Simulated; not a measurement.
Species: Cm63+. Configuration: [Ar] 3d10 4s2 4p3 (the NIST ground configuration).

Method: Dirac Kohn-Sham, relativistic LDA (MacDonald-Vosko exchange, VWN5 correlation), spin-unpolarised, spherical densities, finite nucleus; open shells fill j = l - 1/2 first; Fermi nuclear charge, rms radius 5.8153 fm; computed with a radial shooting solver on a logarithmic mesh with Libxc functionals.

Energy parts (hartree):
total: -27845.5108
kinetic: 35492.5923
electron-nucleus: -67586.5894
Hartree: 4517.2214
exchange-correlation: -268.7351

Orbitals (lengths in bohr, moments of r in powers of bohr; r(90%) holds 90 % of the orbital's charge):
orbital,occ.,eigenvalue (hartree),r(90%),<r>,<r^2>
1s1/2,2,-4822.676,0.0240,0.01288,0.0002343
2s1/2,2,-1031.089,0.0842,0.05309,0.003412
2p1/2,2,-1002.489,0.0726,0.04271,0.002325
2p3/2,4,-830.6253,0.0868,0.05337,0.003471
3s1/2,2,-362.8313,0.201,0.1364,0.02142
3p1/2,2,-350.0510,0.193,0.1275,0.01905
3p3/2,4,-308.3258,0.217,0.1454,0.02455
3d3/2,4,-288.7998,0.193,0.1246,0.01812
3d5/2,6,-280.3411,0.199,0.1298,0.01955
4s1/2,2,-177.4439,0.384,0.2705,0.08264
4p1/2,2,-171.7490,0.380,0.2647,0.07981
4p3/2,1,-157.1863,0.414,0.2901,0.09553
4d3/2,0,-148.7387,0.401,0.2753,0.08698
4d5/2,0,-145.7386,0.410,0.2821,0.09112
5s1/2,0,-104.8708,0.629,0.4528,0.2300

The highest occupied level is 4p3/2 at -4277.3 eV. For comparison, the ionisation energy in NIST's Atomic Spectra Database is 4317 eV (theoretical). In exact Kohn-Sham theory the highest level is minus the ionisation energy, but local and semilocal functionals leave it too shallow, through self-interaction and a potential that decays too fast; potentials with the right tail come closer. Summed over all electrons, <r^2> = 0.8152 bohr^2, which gives a Langevin (diamagnetic) susceptibility term of -0.646 x 10^-6 cm^3/mol. The density falls to 0.001 e/bohr^3 at r = 0.72 bohr.

Beside tabulated values, note that spin-unpolarised runs miss the spin-polarisation part of the exchange energy of open shells.

The run behind this took 0.1 s on one thread (processor not recorded).
